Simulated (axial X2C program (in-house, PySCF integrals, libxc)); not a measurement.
## McS⁻ with a deliberately poor setting

Computed with an in-house all-electron X2C program for linear molecules (integrals from PySCF).

Input file and command:
```json
{"zs": [115, 16], "q": -1, "bas": ["dyall-av2z", "dyall-av2z"], "levels": ["PBE0", "HF", "LDA", "BLYP"], "cc": false, "r0": 2.56, "npts": 10, "nst": 2, "ntry": 6, "opt": {"auxb": 6.0}}
```
```bash
python so2c_b.py task.json out
```

Keys: zs atomic numbers; q charge; bas basis sets; levels methods; cc coupled cluster on or off; r0 starting distance in Å; npts points on the curve; nst determinants followed; ntry starts of the search; auxb ratio of fitting exponents. HF also brings MP2.

Question: One numerical setting was spoiled on purpose. Which, and what came out?

Answer: Density fitting set too sparse. States: spin-free M_S = 1, Λ = 0; 2c Ω = 0. The apparent results, which are not to be taken for properties of McS⁻:

```
Hamiltonian  level  points converged  Re (Å)  ωe (cm⁻¹)  De (eV)  curve-fit residual (μEh)
  spin-free   PBE0          10 of 10   2.448        382     2.19                      0.51
  spin-free     HF          10 of 10   2.378        419     2.32                       5.9
  spin-free    MP2          10 of 10   2.356        442     4.20                        31
  spin-free    LDA          10 of 10   2.478        358     2.57                       1.3
  spin-free   BLYP          10 of 10   2.554        316     1.77                       1.5
         2c   PBE0          10 of 10   2.573        306     1.55                       1.3
         2c     HF          10 of 10   2.458        366     1.90                    0.0042
         2c    MP2          10 of 10   2.429        376     3.87                      0.24
         2c    LDA          10 of 10   2.614        282     1.76                       1.3
         2c   BLYP          10 of 10   2.725        237     1.06                       1.4
```

Cost: 11 timed runs behind this (inputs of 2 atoms) took 2.6 to 26 s of wall time each (median 4.2 s), on one thread of Arm Neoverse V1. The hosts were shared with other jobs, which can slow a run.
